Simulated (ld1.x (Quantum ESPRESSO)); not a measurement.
# polonium (Po) TM: all-electron and pseudo phase curves

```
Element                 : polonium
Generator               : ld1.x (Quantum ESPRESSO) 7.5
Type                    : norm-conserving Troullier–Martins (Kleinman–Bylander form)
Functional              : PBEsol
Relativity              : scalar-relativistic
Frozen core             : [Xe] 4f14
Valence charge          : 16
Reference configuration : 5d10 6s2 6p3.5 (charge +0.5)
Partial waves           : 6s (bound): rc 1.70 bohr; 6p (bound): rc 2.20 bohr; 5d (bound): rc 1.40 bohr
Local potential         : the d channel
Core correction         : none
```

The phase is arctan(r·u′/u) with u = r·R(r), unwrapped; energies in Ry, scanned from -5 to 5 Ry. A pole is an energy at which the radial function vanishes at the test radius. The pseudo phase is shifted by a multiple of π to meet the all-electron one at the reference energy, and phase errors are pseudo minus all-electron; the curves can meet again beyond the range given. Levels narrower than the energy grid can be missing from the lists of poles.

```csv
channel,radius (bohr),reference energy (Ry),"poles, all-electron","poles, pseudo",unbroken range about the reference energy with phases within 0.05 rad,phase error 1 Ry above the reference energy (rad)
s,2.40,-1.53,0.00,-0.02,below 2.6,-0.002
p,2.40,-0.68,2.09,"-2.52, 2.10",above -2.3,+0.003
d,2.40,-2.74,-2.59,-2.59,the whole range,-0.000
```

Note: ghost states, extra bound levels that the all-electron valence spectrum of the same l lacks: s at -113.2 eV, p at -34.5 eV. A true bound ghost makes a file unfit for plane-wave use.

Phases in the p channel:

```json
{"E (Ry)": "-5.00", "all-electron": "1.351", "pseudo": "4.487"}
{"E (Ry)": "-4.74", "all-electron": "1.342", "pseudo": "4.478"}
{"E (Ry)": "-4.48", "all-electron": "1.333", "pseudo": "4.468"}
{"E (Ry)": "-4.22", "all-electron": "1.321", "pseudo": "4.456"}
{"E (Ry)": "-3.96", "all-electron": "1.309", "pseudo": "4.442"}
{"E (Ry)": "-3.70", "all-electron": "1.294", "pseudo": "4.426"}
{"E (Ry)": "-3.44", "all-electron": "1.277", "pseudo": "4.406"}
{"E (Ry)": "-3.18", "all-electron": "1.257", "pseudo": "4.380"}
{"E (Ry)": "-2.92", "all-electron": "1.233", "pseudo": "4.344"}
{"E (Ry)": "-2.66", "all-electron": "1.203", "pseudo": "4.245"}
{"E (Ry)": "-2.40", "all-electron": "1.164", "pseudo": "1.241"}
{"E (Ry)": "-2.14", "all-electron": "1.113", "pseudo": "1.140"}
{"E (Ry)": "-1.88", "all-electron": "1.044", "pseudo": "1.059"}
{"E (Ry)": "-1.62", "all-electron": "0.942", "pseudo": "0.953"}
{"E (Ry)": "-1.36", "all-electron": "0.785", "pseudo": "0.792"}
{"E (Ry)": "-1.10", "all-electron": "0.526", "pseudo": "0.529"}
{"E (Ry)": "-0.84", "all-electron": "0.108", "pseudo": "0.109"}
{"E (Ry)": "-0.58", "all-electron": "-0.406", "pseudo": "-0.406"}
{"E (Ry)": "-0.32", "all-electron": "-0.814", "pseudo": "-0.812"}
{"E (Ry)": "-0.06", "all-electron": "-1.065", "pseudo": "-1.063"}
{"E (Ry)": "0.20", "all-electron": "-1.219", "pseudo": "-1.216"}
{"E (Ry)": "0.46", "all-electron": "-1.319", "pseudo": "-1.316"}
{"E (Ry)": "0.72", "all-electron": "-1.389", "pseudo": "-1.387"}
{"E (Ry)": "0.98", "all-electron": "-1.441", "pseudo": "-1.439"}
{"E (Ry)": "1.24", "all-electron": "-1.481", "pseudo": "-1.479"}
{"E (Ry)": "1.50", "all-electron": "-1.514", "pseudo": "-1.512"}
{"E (Ry)": "1.76", "all-electron": "-1.541", "pseudo": "-1.540"}
{"E (Ry)": "2.02", "all-electron": "-1.565", "pseudo": "-1.564"}
{"E (Ry)": "2.28", "all-electron": "-1.586", "pseudo": "-1.586"}
{"E (Ry)": "2.54", "all-electron": "-1.605", "pseudo": "-1.606"}
{"E (Ry)": "2.80", "all-electron": "-1.623", "pseudo": "-1.625"}
{"E (Ry)": "3.06", "all-electron": "-1.641", "pseudo": "-1.644"}
{"E (Ry)": "3.32", "all-electron": "-1.658", "pseudo": "-1.663"}
{"E (Ry)": "3.58", "all-electron": "-1.676", "pseudo": "-1.682"}
{"E (Ry)": "3.84", "all-electron": "-1.694", "pseudo": "-1.703"}
{"E (Ry)": "4.10", "all-electron": "-1.713", "pseudo": "-1.726"}
{"E (Ry)": "4.36", "all-electron": "-1.734", "pseudo": "-1.752"}
{"E (Ry)": "4.62", "all-electron": "-1.758", "pseudo": "-1.782"}
{"E (Ry)": "4.88", "all-electron": "-1.785", "pseudo": "-1.820"}
```

The phases are scanned on a grid, which can step over a narrow ghost, so a range of agreement may be shorter than given.

Timing: the run behind this needed 5.8 s of wall time on one thread (processor not recorded).
